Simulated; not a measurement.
**Reading a saddle point**

A first-order saddle point of CH6ClGaO, singlet, PBE0-D4/def2-TZVP, with one imaginary mode of 1245i cm⁻¹:

| atom | x (Å) | y (Å) | z (Å) |
| --- | --- | --- | --- |
| Ga1 | -0.4253 | 0.1673 | -0.0840 |
| O2 | 0.7980 | 1.1940 | -1.1965 |
| C3 | 0.1969 | -1.4942 | 0.7091 |
| Cl4 | -2.4247 | 0.5058 | -0.8206 |
| H5 | 0.4930 | 1.7605 | -0.0623 |
| H6 | 0.0442 | 1.6874 | 0.8286 |
| H7 | 0.3765 | 1.6285 | -1.9456 |
| H8 | 1.2412 | -1.4003 | 1.0081 |
| H9 | -0.4059 | -1.7467 | 1.5824 |
| H10 | 0.1060 | -2.3023 | -0.0192 |

Basis: def2-TZVPP and def2-QZVPP; cores frozen in the correlated methods. Filled d shells of the heavier atoms are correlated. The def2 sets are not built for correlating such inner shells, so the correlated values are less sure here. Extrapolation: Hartree–Fock as exp(−7.88 √X), correlation as X^−2.97.

Q: Which contacts change along the imaginary mode, and what lies on either side? (Judge from chemistry; the calculation decides.)

A: By the calculation: The step is CH₄ClGaO ([CH3][Ga]([OH])[Cl]) + H₂ → CH₄ClGa ([CH3][GaH][Cl]) + H₂O (still joined by a long Ga–O bond), with the molecules in contact on both sides. Shortening one way: Ga1–H6, O2–H5; lengthening the same way: Ga1–O2, H5–H6.
| pair | one side (Å) | saddle (Å) | other side (Å) |
| --- | --- | --- | --- |
| Ga1–H6 | 2.85 | 1.83 | 1.57 |
| O2–H5 | 3.10 | 1.30 | 0.96 |
| Ga1–O2 | 1.78 | 1.95 | 2.17 |
| H5–H6 | 0.75 | 1.00 | 2.81 |

Q: Which side is lower, and how far does the saddle lie above each? (To be estimated.)

A: Computed: The side with Ga1–H6, O2–H5 short is lower by 0.132 eV; the saddle lies 1.253 eV above it and 1.122 eV above the other (CCSD(T) at an estimated basis limit (MP2 extrapolated from triple and quadruple zeta, plus CCSD(T) − MP2 in triple zeta); electronic energies).

T1 diagnostic: at most 0.013.

Labels in which every atom is bracketed show which atoms are joined, not bond orders.

For scale, one of the runs: CCSD(T)/def2-TZVPP, 236 basis functions, launched by `dft run in.yaml --threads 8 --pin off --events-out ev --progress --plain --max-ram 19148MiB`. The run took 25 s on 8 CPU threads of an Intel Xeon 6975P-C (shared host), with 4.7 GiB of host memory at its peak.
